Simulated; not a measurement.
All-electron atom: Ra3+ in [Xe] 4f14 5d10 6s1.75 6p5 7p0.25 (fractional occupations, a model configuration).

Calculated with a radial shooting solver on a logarithmic mesh with Libxc functionals: Dirac Kohn-Sham, PBE, spin-unpolarised, spherical densities, finite nucleus; open shells are shared between the two j in proportion to 2j + 1; Fermi nuclear charge, rms radius 5.7211 fm.

Energy parts (eV):
part                       energy
total                  -681277.71
kinetic                 815177.05
electron-nucleus      -1739349.68
Hartree                 254887.22
exchange-correlation    -11992.29

Orbitals (lengths in bohr, moments of r in powers of bohr; <r^-3> diverges for s and p1/2):
orbital       occ.  eigenvalue (eV)   <1/r>      <r>  <r^-3>       <r^4>  small-component weight
1s1/2            2        -103926.9   113.4  0.01457       -   2.478e-07                1.15e-01
2s1/2            2        -19103.14   28.42  0.06046       -  0.00003437                2.68e-02
2p1/2            2        -18408.31   28.39  0.04921       -  0.00001988                2.70e-02
2p3/2            4        -15333.34   21.65  0.05890   30080  0.00003509                2.32e-02
3s1/2            2        -4757.742   10.38   0.1572       -    0.001227                9.14e-03
3p1/2            2        -4439.189   10.30   0.1480       -    0.001048                9.10e-03
3p3/2            4        -3739.261   8.523   0.1655    7319    0.001588                8.00e-03
3d3/2            4        -3221.379   8.426   0.1431    1296    0.001019                7.89e-03
3d5/2            6        -3076.211   8.052   0.1484    1022    0.001150                7.60e-03
4s1/2            2        -1186.945   4.438   0.3438       -     0.02562                3.25e-03
4p1/2            2        -1044.860   4.331   0.3429       -     0.02641                3.16e-03
4p3/2            4        -866.6763   3.719   0.3785    1879     0.03881                2.73e-03
4d3/2            4        -636.6273   3.533   0.3778   308.3     0.04215                2.52e-03
4d5/2            6        -603.5201   3.402   0.3888   237.0     0.04703                2.42e-03
4f5/2            6        -302.4269   3.112   0.3850   56.31     0.05613                2.07e-03
4f7/2            8        -294.1945   3.063   0.3906   52.98     0.05930                2.03e-03
5s1/2            2        -267.4575   1.927   0.7324       -      0.5079                9.83e-04
5p1/2            2        -214.5307   1.813   0.7678       -      0.6315                8.93e-04
5p3/2            4        -175.4109   1.590   0.8486   410.1      0.9432                7.54e-04
5d3/2            4         -98.3084   1.356   0.9758   52.96       1.806                5.70e-04
5d5/2            6         -92.7242   1.308    1.006   40.13       2.045                5.39e-04
6s1/2         1.75         -59.5338  0.8019    1.642       -       12.86                2.28e-04
6p1/2      1.66667         -44.9093  0.7091    1.837       -       20.69                1.82e-04
6p3/2      3.33333         -38.5440  0.6280    2.041   65.95       31.37                1.49e-04
7p1/2    0.0833333         -16.4696  0.3122    4.096       -       479.3                4.48e-05
7p3/2     0.166667         -15.0934  0.2869    4.437   14.81       653.6                3.93e-05

The highest occupied level is 7p3/2 at -15.093 eV. The electron density at the nucleus is 4.434e+06 e/bohr^3. Summed over all electrons, <r^2> = 55.17 bohr^2, which gives a Langevin (diamagnetic) susceptibility term of -43.7 x 10^-6 cm^3/mol.

Cost: the run behind this took 0.19 s of wall time on one thread of Intel Xeon Platinum 8375C. The host was shared with other jobs, which can slow a run.
